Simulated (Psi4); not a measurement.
Conformational energy of SMILES c1c(OC)c(ccc1)CC. Scanned: dihedral C1–C2–C3–C4; all other coordinates were relaxed at GFN2-xTB. Points at φ and −φ are mirror images.

Geometry of the scan point at -105° (Å):
```
22

C     -1.9751    -1.8763    -0.1355
C     -1.4412    -0.9992     0.9979
C     -0.5971     0.1231     0.4651
C      0.7818     0.0965     0.5713
C      1.5655     1.1227     0.0679
C      0.9589     2.1978    -0.5495
C     -0.4212     2.2530    -0.6623
C     -1.2056     1.2238    -0.1590
O     -2.5713     1.1987    -0.2179
C     -3.2418     2.2923    -0.7895
H     -2.5716    -2.6925     0.2659
H     -1.1515    -2.2966    -0.7092
H     -2.5974    -1.2861    -0.8020
H     -2.2873    -0.5806     1.5466
H     -0.8480    -1.6076     1.6831
H      1.2517    -0.7468     1.0573
H      2.6402     1.0809     0.1609
H      1.5544     3.0063    -0.9474
H     -0.8725     3.1057    -1.1453
H     -3.0305     3.2226    -0.2518
H     -4.3035     2.0633    -0.7057
H     -2.9837     2.4179    -1.8466
```

Calculation: PBE-D3(BJ)/def2-SVP // GFN2-xTB in Psi4.

Scanned values (°): -165, -150, -135, -120, -105, -90, -75, -60, -45, -30, -15, 0, 15, 30, 45, 60, 75, 90, 105, 120, 135, 150, 165, 180.

Problem. Locate the minima and the barriers on this grid.

Solution. Lower than their neighbours: -105° (0.0 kJ/mol), 0° (1.8 kJ/mol), 105° (0.0 kJ/mol). Higher than their neighbours: -45° (6.6 kJ/mol), 45° (6.6 kJ/mol), 180° (21.6 kJ/mol). The whole profile spans 21.6 kJ/mol.
